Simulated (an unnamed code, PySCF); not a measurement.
CH5FInNO (SMILES C[O][In]([NH2])[F]), singlet, geometry from GFN2-xTB (such geometries of metal compounds can be far from the true shape) (all electrons, no relativity), with bond 10-8 at 2.4 times its length. Base run: CASSCF(4,6)/STO-3G (PySCF).

Here is a job for PySCF.
```python
from pyscf import gto, scf, mcscf
import numpy

mol = gto.M(
    atom='''
In    0.037766    0.112582    0.264105
F     1.059942   -0.138448    1.926642
O     0.228709   -1.349407   -1.096770
C    -0.405020   -1.248928   -2.343523
H    -0.185941   -0.305223   -2.855680
H    -0.005168   -2.069858   -2.947169
H    -1.491650   -1.371234   -2.266599
N    -0.912656    1.934028   -0.012977
H    -0.809402    2.449010    0.856394
H    -3.303421    1.558197   -0.322022
''',
    basis='sto-3g',
    charge=0,
    spin=0,
    verbose=3,
)

mf = scf.RHF(mol)
mf.kernel()
mc = mcscf.CASSCF(mf, 6, 4)
mc.fix_spin_(ss=0.0)
mc.kernel()
occ = numpy.linalg.eigvalsh(mc.fcisolver.make_rdm1(mc.ci, mc.ncas, mc.nelecas))[::-1]
ss = mc.fcisolver.spin_square(mc.ci, mc.ncas, mc.nelecas)[0]
print('natural occupations', occ.round(4), ' <S^2>', round(ss, 4))
```

Programs used: unnamed code, PySCF; a row that names a program was run with it.

Each row names what was changed in the base input (with any setting that the change needs).

```tsv
change	ΔE vs base (kcal/mol)	natural occupations	<S^2> of the state	outcome
base	0.000	1.97 1.26 0.74 0.03 0.00 0.00	0.00	converged
active space = 4 electrons, 4 orbitals	-0.97	1.96 1.27 0.73 0.04	0.00	converged
active space = 10 electrons, 9 orbitals	…	…	0.00	converged
active space = 2 electrons, 2 orbitals	…	…	0.00	converged
conv_tol = 1e-5	0.018	1.97 1.26 0.74 0.03 0.00 0.00	0.00	converged
correction = SC-NEVPT2	…	1.97 1.26 0.74 0.03 0.00 0.00	0.00	converged
solver = newton	0.000	1.97 1.26 0.74 0.03 0.00 0.00	0.00	converged
fix_spin_ = off	0.000	1.97 1.26 0.74 0.03 0.00 0.00	0.00	converged
start = MP2 natural orbitals	-2.77	1.96 1.27 0.73 0.04 0.00 0.00	0.00	converged
active space = 10 electrons, 8 orbitals	-	-	-	not converged
code = unnamed	-3.39	-	-	converged
```

Problem. Some entries are withheld; supply them.

Solution. 
- active space = 10 electrons, 9 orbitals, ΔE vs base (kcal/mol): -27.82
- active space = 10 electrons, 9 orbitals, natural occupations: 1.98 1.98 1.96 1.94 1.26 0.74 0.07 0.04 0.03
- active space = 2 electrons, 2 orbitals, ΔE vs base (kcal/mol): 10.17
- active space = 2 electrons, 2 orbitals, natural occupations: 1.26 0.74
- correction = SC-NEVPT2, ΔE vs base (kcal/mol): -96.3

Active orbitals are taken around the Fermi level unless the row says otherwise; CASSCF can end in different local minima, and two programs can end on different orbitals. State-averaged rows give the lowest state.
